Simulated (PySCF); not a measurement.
Isomers C7H15NSi:

A. `C=C(C)[Si@H](/C=C\C)NC`
B. `C[C@](C#C)([SiH2]C)N(C)C`
C. SMILES [SiH3]N[C@H]1[C@H]2CC[C@@H]1CC2

Spectrum 1. ¹H NMR (500 MHz, computed): δ 4.50 (m, 1H), 4.06 (m, 1H), 2.34 (s, 6H), 1.96 (s, 1H), 1.49 (s, 3H), 0.21 (m, 3H). ¹³C{¹H} NMR (computed): δ 87.5 (C), 81.8 (CH), 45.6 (C), 42.4 (CH3), 26.9 (CH3), -10.2 (CH3).

Spectrum 2. ¹H NMR (500 MHz, computed): δ 7.08 (m, 1H), 5.97 (br s, 1H), 5.71 (br s, 1H), 5.58 (m, 1H), 5.15 (d, 1H), 2.78 (s, 3H), 2.40 (d, 3H), 2.09 (s, 3H), -0.21 (br s, 1H). ¹³C{¹H} NMR (computed): δ 159.0 (CH), 155.4 (C), 134.2 (CH2), 128.6 (CH), 30.9 (CH3), 26.3 (CH3), 23.1 (CH3).

Spectrum 3. ¹H NMR (500 MHz, computed): δ 4.65 (s, 3H), 2.78 (m, 1H), 1.76 (m, 2H), 1.73 (m, 2H), 1.72 (m, 2H), 1.26 (m, 2H), 1.12 (m, 2H), -0.22 (br s, 1H). ¹³C{¹H} NMR (computed): δ 66.6 (CH), 43.2 (CH), 30.9 (CH2), 28.8 (CH2).

- GFN2-xTB structure
- shieldings: GIAO PBE0/pcSseg-1
- program: PySCF 2.14
- averaged over atoms made equivalent by symmetry, fast rotation or ring inversion, single conformer, non-relativistic Hamiltonian, in vacuum

Shifts are taken against calculated references (same method and geometry level): ¹H, ¹³C vs TMS. Where no couplings were computed, multiplicities follow the n + 1 count of equivalent neighbours, and m marks all less simple cases (inequivalent or close neighbours, rings, F or P nearby). Shifts are as computed. Against solution values, carbons near 30 ppm lie about +3 ppm off and those near 130 ppm about +5 ppm. Of 1211 compounds with measured shifts, 218 miss one by over three times the rms of a fit or turn the order of signals round; such compounds aren't used in these exercises. OH and NH positions are gas-phase values without hydrogen bonding to other molecules.

**Question.** Which spectrum belongs to which compound?

**Answer.** 1–B, 2–A, 3–C.

- Spectrum 1 (B): 6 ¹³C signals; δC 87.5 is an alkyne carbon; δC 81.8 is a terminal alkyne carbon.
- Spectrum 2 (A): 7 ¹³C signals; δC 159.0 is an alkene CH; δC 155.4 is a fully substituted alkene carbon.
- Spectrum 3 (C): 4 ¹³C signals; δC 66.6 is an sp3 CH bonded to N; δC 43.2 is an sp3 CH in a ring.

Timing: 3 timed runs behind this (PBE0/pcSseg-1 NMR shielding; inputs of 24 atoms) needed 96 s to 3.7 min of wall time each, on one thread of Arm Neoverse N1 or Intel Xeon at 2.5 GHz. The hosts were shared with other jobs, which can slow a run.
